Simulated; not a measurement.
Species: Pu I. Configuration: [Hg] 5f6 6p(up 3, down 3) 7s2.

Calculated with a radial shooting solver on a logarithmic mesh with Libxc functionals: scalar-relativistic Kohn-Sham, r2SCAN, spin-polarised, spherical densities, finite nucleus; open shells are filled with parallel spins first (spin-orbit coupling, left out, can overturn this in heavy ions); meta-GGA in the generalised Kohn-Sham scheme; Fermi nuclear charge, rms radius 5.8948 fm.

Energy parts (hartree):
total: -29552.8403
kinetic: 35025.3776
electron-nucleus: -75062.5524
Hartree: 10975.5388
exchange-correlation: -491.2043

Orbitals (lengths in bohr, moments of r in powers of bohr; <r^-3> diverges for s and p1/2; r(max) is where P^2 peaks):
orbital,occ.,eigenvalue (hartree),r(max),<r^2>,<r^-3>,<r>
1s down,1,-4494.799,0.007815,0.0002464,-,0.01322
1s up,1,-4494.799,0.007815,0.0002464,-,0.01322
2s down,1,-848.7191,0.04671,0.003668,-,0.05548
2s up,1,-848.7186,0.04671,0.003668,-,0.05548
2p down,3,-700.0821,0.04015,0.003317,52100,0.05199
2p up,3,-700.0819,0.04015,0.003317,52100,0.05199
3s up,1,-216.2967,0.1323,0.02347,-,0.1431
3s down,1,-216.2667,0.1323,0.02347,-,0.1431
3p up,3,-175.1050,0.1356,0.02538,12770,0.1478
3p down,3,-175.0737,0.1356,0.02538,12770,0.1478
3d up,5,-140.3495,0.1111,0.02120,1387,0.1347
3d down,5,-140.3259,0.1111,0.02120,1387,0.1347
4s up,1,-56.06649,0.2944,0.1078,-,0.3092
4s down,1,-56.05216,0.2945,0.1079,-,0.3093
4p up,3,-42.57218,0.3154,0.1263,3397,0.3336
4p down,3,-42.56287,0.3155,0.1264,3394,0.3337
4d up,5,-29.29970,0.3184,0.1377,338.3,0.3460
4d down,5,-29.28827,0.3184,0.1377,338.0,0.3460
4f up,7,-15.41040,0.2761,0.1355,76.12,0.3406
4f down,7,-15.38562,0.2762,0.1354,76.09,0.3405
5s up,1,-12.56260,0.6105,0.4613,-,0.6426
5s down,1,-12.47595,0.6090,0.4579,-,0.6403
5p up,3,-8.38057,0.6785,0.5872,806.4,0.7236
5p down,3,-8.25693,0.6762,0.5821,818.7,0.7203
5d up,5,-4.01960,0.7638,0.8127,66.25,0.8460
5d down,5,-3.86212,0.7606,0.8067,67.46,0.8423
6s up,1,-1.88963,1.297,2.247,-,1.418
6s down,1,-1.74829,1.305,2.326,-,1.441
6p up,3,-0.88649,1.555,3.504,127.7,1.762
6p down,3,-0.78673,1.574,3.702,117.6,1.809
7s up,1,-0.14981,3.497,18.91,-,4.091
7s down,1,-0.13227,3.723,22.05,-,4.410
5f up,6,-0.11635,0.9909,2.479,6.566,1.394

The highest occupied level is 5f up at -3.166 eV. The spin density at the nucleus is 19.78 e/bohr^3 (1s 0.21, 2s -0.92, 3s -22.37, 4s 28.78, 5s -98.31, 6s 83.67, 7s 28.71). Spin moment in Bohr magnetons: 6. The density falls to 0.001 e/bohr^3 at r = 5.28 bohr. The electron density at the nucleus is 8.023e+06 e/bohr^3 (large components only). Summed over all electrons, <r^2> = 99.23 bohr^2, which gives a Langevin (diamagnetic) susceptibility term of -78.6 x 10^-6 cm^3/mol.

Time and hardware: the run behind this took 0.39 s (wall time) on one thread (processor not recorded).
